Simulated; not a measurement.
Species: Ts. Configuration: [Rn] 5f14 6d9.75 7s2 7p5 7d0.25 (fractional occupations, a model configuration).

Method: Dirac Kohn-Sham, LDA (Slater exchange, Perdew-Wang correlation), spin-unpolarised, spherical densities, finite nucleus; open shells fill j = l - 1/2 first; Fermi nuclear charge, rms radius 6.13 fm (estimated from 0.836 A^(1/3) + 0.57 fm); computed with a radial shooting solver on a logarithmic mesh with Libxc functionals.

Energy parts (eV):
| part | energy |
|---|---|
| total | -1455815.10 |
| kinetic | 2196154.57 |
| electron-nucleus | -4140753.27 |
| Hartree | 509042.25 |
| exchange-correlation | -20258.64 |

Orbitals (lengths in bohr, moments of r in powers of bohr; r(90%) holds 90 % of the orbital's charge):
orbital  occ.  eigenvalue (eV)  r(90%)
1s1/2       2        -216047.5  0.0173
2s1/2       2        -44911.06  0.0600
2p1/2       2        -44014.94  0.0499
2p3/2       4        -30004.90  0.0692
3s1/2       2        -12170.85   0.147
3p1/2       2        -11680.94   0.139
3p3/2       4        -8266.799   0.174
3d3/2       4        -7446.594   0.154
3d5/2       6        -6898.966   0.162
4s1/2       2        -3564.980   0.304
4p1/2       2        -3313.207   0.300
4p3/2       4        -2325.596   0.364
4d3/2       4        -1922.586   0.359
4d5/2       6        -1771.635   0.375
4f5/2       6        -1244.363   0.355
4f7/2       8        -1199.287   0.362
5s1/2       2        -976.7108   0.584
5p1/2       2        -859.4583   0.594
5p3/2       4        -566.0519   0.717
5d3/2       4        -392.4968   0.763
5d5/2       6        -352.4715   0.798
6s1/2       2        -205.4096    1.15
6p1/2       2        -159.8284    1.22
5f5/2       6        -144.5867   0.924
5f7/2       8        -135.4194   0.945
6p3/2       4         -91.0879    1.53
6d3/2       4         -36.0807    1.90
6d5/2    5.75         -29.7448    2.03
7s1/2       2         -25.6816    2.68
7p1/2       2         -14.1671    3.19
7p3/2       3          -6.1558    4.55
7d3/2    0.25          -0.2752    28.0
7d5/2       0          -0.2682    28.6
6f5/2       0          -0.0604    39.7
6f7/2       0          -0.0604    39.7

The highest occupied level is 7d3/2 at -0.275 eV. The density falls to 0.001 e/bohr^3 at r = 4.79 bohr.

Time and hardware: the run behind this needed 0.31 s (wall time) on one thread (processor not recorded).
